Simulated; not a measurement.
Someone proposes this structure and relaxes it. Hf(OH)4 (intended: bonds 4 Hf–O, 4 H–O), every atom displaced at random, sigma 0.30 A.

```xyz
9

Hf     0.1208    -0.1343    -0.5718
O      1.8737    -0.4081    -0.8206
H      2.2274     0.5674    -1.1439
O      0.3317    -0.0266     1.4325
H      0.2298     0.9250     2.4900
O     -0.6606     1.6598    -0.3213
H     -0.5824     1.1274    -1.4727
O     -1.9371    -1.5827    -0.1896
H     -1.6033    -2.1279     0.5974
```
Charge 0, spin multiplicity 3.

Calculation: PBE0/def2-TZVP with def2 ECPs, unrestricted.

After 29 energy evaluations the energy has fallen by 160.9 kcal/mol and the molecule again has four OH groups bound to Hf. Against the start: No longer counted as bonds: Hf1–H3 (2.29 → 2.86 Å), Hf1–H7 (1.70 → 2.86 Å). Newly counted as bonds: O4–H5 (1.43 → 0.96 Å), O6–H7 (1.27 → 0.95 Å). The end point (C2): minimum.

Final geometry:
```xyz
9

Hf     0.1465     0.1864    -0.2828
O      2.0011     0.1310    -0.7887
H      2.8766    -0.1020    -1.0765
O      0.3320    -0.6658     1.6766
H     -0.1318    -0.3017     2.4383
O     -0.8398     1.3499    -1.4544
H     -1.3584     2.0384    -1.8552
O     -1.5137    -0.8410     0.6053
H     -1.5125    -1.7951     0.7374
```

At the end point <S²> = 2.01. Spin–orbit coupling is left out, which matters for heavy atoms. The multiplicity was held at 3, so this is a minimum of an excited state: Hf(OH)4, with d⁰ Hf(IV), has a closed-shell singlet ground state, which was not computed here. Bonds are judged by distance (1.2 times the sum of covalent radii, 1.32 for bridging hydrogen, 1.5 where pieces are held stiffly; atoms across a flat four-ring of two O, N, S or halogen bridges, and doubly bridged s-block atoms, are not joined).
